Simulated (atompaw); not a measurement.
# Plane-wave convergence, PAW (atompaw) potential for Pa

```json
{"Element": "protactinium", "Generator": "atompaw 4.2.0.5", "Type": "PAW", "Functional": "PBE", "Relativity": "scalar-relativistic", "Frozen core": "[Xe] 4f14 5d10", "Valence charge": "13", "Reference configuration": "5f2 6s2 6p6 6d1 7s1.75 7p0.25", "Partial waves": "6s (bound): rc 2.20 bohr; 7s (bound): rc 3.00 bohr; 6p (bound): rc 2.25 bohr; 7p (bound): rc 2.85 bohr; 6d (bound): rc 3.00 bohr; 6d channel at 5.1 Ry: rc 3.00 bohr; 5f (bound): rc 1.20 bohr; 5f channel at 4.2 Ry: rc 3.00 bohr", "Local potential": "ultrasoft scheme with l = 4 at -0.5 Ry, radius 2.05 bohr", "Core correction": "smooth core density matched at 1.70 bohr", "Augmentation charge": "sinc compensation charge, radius 2.35 bohr; PAW radius 3.00 bohr; waves and projectors: custom rrkj gramschmidtortho"}
```

The pseudo-atom Hamiltonian at the reference potential is diagonalised in spherical Bessel functions j_l(qr) that vanish at 20 bohr, with q² up to the cutoff. All-electron valence levels (Ry): 6s -3.3829, 7s -0.3220, 6p -1.6720, 7p -0.0983, 6d -0.1938, 5f -0.1977.

Question: How do the lowest levels (Ry) of each channel move with the cutoff, and are there ghosts?

Answer:

| cutoff (Ry) | s #1 | s #2 | s #3 | p #1 | p #2 | d #1 | d #2 | f #1 | Σ f·Δε (mRy) |
| --- | --- | --- | --- | --- | --- | --- | --- | --- | --- |
| 8 | -3.3693 | -0.3219 | -0.0139 | -1.6508 | -0.0862 | -0.1892 | 0.0350 | 0.0800 | 718.0 |
| 18 | -3.3828 | -0.3220 | -0.0141 | -1.6719 | -0.0981 | -0.1938 | 0.0347 | 0.0800 | 556.7 |
| 40 | -3.3829 | -0.3220 | -0.0142 | -1.6720 | -0.0982 | -0.1938 | 0.0347 | 0.0796 | 554.7 |
| 60 | -3.3829 | -0.3220 | -0.0142 | -1.6721 | -0.0982 | -0.1938 | 0.0347 | -0.1121 | 171.1 |
| 110 | -3.3829 | -0.3220 | -0.0142 | -1.6721 | -0.0982 | -0.1938 | 0.0347 | -0.1968 | 1.7 |
| 180 | -3.3829 | -0.3220 | -0.0142 | -1.6721 | -0.0982 | -0.1938 | 0.0347 | -0.1975 | 0.2 |
| 400 | -3.3829 | -0.3220 | -0.0142 | -1.6721 | -0.0982 | -0.1938 | 0.0347 | -0.1976 | 0.0 |

Result: no extra level below or beside the all-electron valence levels (s, p, d, f tested); 10 mRy is reached at 90 Ry and 1 mRy at 140 Ry.

Time and hardware: the atompaw run behind this took 22 s of wall time on one thread (processor not recorded).
